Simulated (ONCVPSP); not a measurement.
Cutoff test, boron, ONCV

```json
{
  "Element": "boron",
  "Generator": "ONCVPSP 4.0.1",
  "Type": "optimised norm-conserving Vanderbilt (ONCV)",
  "Functional": "PBE",
  "Relativity": "scalar-relativistic",
  "Frozen core": "[He]",
  "Valence charge": "3",
  "Reference configuration": "2s1 2p2",
  "Partial waves": "2s: rc 1.40 bohr, ncon 5, nbas 9, qcut 4.1 1/bohr, 2 projectors, debl 3.9 Ha; 2p: rc 3.50 bohr, ncon 3, nbas 6, qcut 3.7 1/bohr, 2 projectors, debl 1.5 Ha; d scattering state at 0.04 Ha: rc 3.70 bohr, ncon 4, nbas 8, qcut 3.1 1/bohr, 2 projectors, debl 2.2 Ha",
  "Local potential": "polynomial inside 1.30 bohr (lpopt 5, dvloc0 0 Ha)",
  "Core correction": "none"
}
```

For each optimised wave give the share of its norm inside rc, the residual kinetic energy above qcut (Ha) and the cutoffs (Ha) for errors of 10, 1, 0.1 and 0.01 mHa per electron.

```tsv
wave	norm inside rc	residual KE	10 mHa	1 mHa	0.1 mHa	0.01 mHa
2s	0.288	4.2e-03	6.4	21.2	93.8	114.1
s projector 2	0.103	6.2e-02	11.7	30.9	86.5	138.6
2p	0.859	1.5e-06	3.3	4.5	5.3	6.2
p projector 2	0.253	2.6e-04	5.0	6.3	9.4	20.1
d projector 1	0.009	3.8e-08	0.1	0.4	1.3	2.4
d projector 2	0.300	4.6e-03	4.4	11.8	21.3	24.4
```

The occupied waves need 21 Ha and 94 Ha for 1 and 0.1 mHa. Rows with under 1 % of the norm inside rc give no meaningful cutoff. Its largest configuration-test error is +1037 meV.

Run time: the ONCVPSP run behind this took 6 s (wall time) on one thread (processor not recorded).
